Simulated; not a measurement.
Values are calculated unless marked as measured or tabulated.
H, configuration 1s1. Code: a radial shooting solver on a logarithmic mesh with Libxc functionals. Model: non-relativistic Kohn-Sham, BLYP, spin-polarised, spherical densities, point nucleus; open shells are filled with parallel spins first.

Normalised radial functions P(r) = r R(r), r in bohr:

r	1s up
0.07925	0.1500
0.08585	0.1614
0.09226	0.1723
0.09995	0.1851
0.1074	0.1974
0.1164	0.2118
0.125	0.2256
0.1355	0.2417
0.1456	0.2570
0.1577	0.2749
0.1695	0.2918
0.1836	0.3114
0.1973	0.3299
0.2137	0.3513
0.2297	0.3712
0.2488	0.3941
0.2695	0.4178
0.2896	0.4396
0.3138	0.4642
0.3372	0.4868
0.3653	0.5120
0.3925	0.5347
0.4252	0.5597
0.457	0.5818
0.495	0.6056
0.532	0.6262
0.5763	0.6477
0.6193	0.6655
0.6709	0.6833
0.721	0.6971
0.781	0.7097
0.8394	0.7182
0.9093	0.7240
0.9771	0.7258
1.059	0.7236
1.138	0.7177
1.232	0.7064
1.335	0.6902
1.435	0.6713
1.554	0.6457
1.67	0.6186
1.809	0.5844
1.944	0.5503
2.106	0.5094
2.263	0.4704
2.452	0.4253
2.635	0.3840
2.854	0.3381
3.068	0.2976
3.323	0.2542
3.571	0.2174
3.869	0.1794
4.157	0.1484
4.504	0.1178
4.84	0.0938
5.243	0.0712
5.634	0.0543
6.104	0.0391

1s up: eigenvalue -7.407 eV, 0 radial nodes, <r> = 1.54 bohr, 90 % of the charge inside 2.77 bohr.

The run behind this took 0.04 s on one thread (processor not recorded).
